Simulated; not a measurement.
Harmonic frequencies (cm⁻¹) at PBE0-D4/def2-TZVP from the program: 43, 171, 180, 247, 293, 375, 601, 633, 747, 824, 845, 887, 899, 951, 994, 1185, 1378, 2198, 2557, 3850, 3919.

Each molecule was computed in one conformer, which needn't be the lowest.

(1) Which molecule is it?
A. `[OH][AlH][CH2][SeH]`
B. `B[Si](O)(O)F`
C. `C=NC[SeH]`
D. `OB[SiH](O)F`

Results:

(1) D.

Wall times of runs on species here: PBE0-D4/def2-TZVP vibrational analysis (4 runs), 75 s to 2.6 min each. They ran on 2 to 4 threads of Arm Neoverse V1 or Arm Neoverse V2 (where recorded). Some shared hosts; development build.
